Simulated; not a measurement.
One change: `[CH3][Sn]([F])([F])[I]` becomes `[CH3][Sn]([F])([F])[F]`.

PBE0-D4/def2-TZVP geometries, multiplicity 1.

Elements past krypton have def2 core potentials.  Spin–orbit coupling is left out; it splits and shifts lone-pair levels of the heavy atoms by tenths of an eV.

```json
{"property": "HOMO energy (B3LYP/def2-TZVPP) / eV", "`[CH3][Sn]([F])([F])[I]`": "-7.99"}
{"property": "HOMO–LUMO gap (ωB97M-V/def2-TZVPP) / eV", "`[CH3][Sn]([F])([F])[I]`": "10.16"}
{"property": "HOMO energy (PBE0/def2-TZVPP) / eV", "`[CH3][Sn]([F])([F])[I]`": "-8.25"}
{"property": "HOMO energy (ωB97M-V/def2-TZVPP) / eV", "`[CH3][Sn]([F])([F])[I]`": "-10.39"}
{"property": "LUMO energy (PBE/def2-TZVPP) / eV", "`[CH3][Sn]([F])([F])[I]`": "-3.03"}
{"property": "HOMO energy (PBE/def2-TZVPP) / eV", "`[CH3][Sn]([F])([F])[I]`": "-7.06"}
```

What does the change do to each property? (An estimate is asked.)

The program gave:
```tsv
property	`[CH3][Sn]([F])([F])[F]`	shift
HOMO energy (B3LYP/def2-TZVPP) / eV	-9.96	-1.97
HOMO–LUMO gap (ωB97M-V/def2-TZVPP) / eV	12.64	2.48
HOMO energy (PBE0/def2-TZVPP) / eV	-10.20	-1.95
HOMO energy (ωB97M-V/def2-TZVPP) / eV	-12.43	-2.04
LUMO energy (PBE/def2-TZVPP) / eV	-2.82	0.21
HOMO energy (PBE/def2-TZVPP) / eV	-8.65	-1.59
```

With PBE0 the HOMO falls by 1.95 eV and the LUMO rises by 0.35 eV, so the gap widens by about 2.30 eV. PBE moves the HOMO by -1.59 eV and ωB97M-V by -2.04 eV.

B3LYP here is the variant with VWN-RPA as its local correlation; programs differ in this.

Positive LUMOs are unbound, so they and the gaps depend on the basis.

Wall times of runs on species here (8 atoms): PBE0-D4/def2-TZVPP single point (2 runs), 1.8 to 3.1 s each; B97M-V/def2-TZVPP single point (2 runs), 4.9 to 9.5 s each; wB97M-V/def2-TZVPP single point (2 runs), 6.5 to 12 s each; PBE0-D4/def2-TZVP relaxation (2 runs), 15 to 30 s each; PBE0-D4/def2-TZVP vibrational analysis (2 runs), 86 s to 2.1 min each. They ran on 4 threads of Arm Neoverse V2 (where recorded). Some hosts were shared, and the program was a development build.
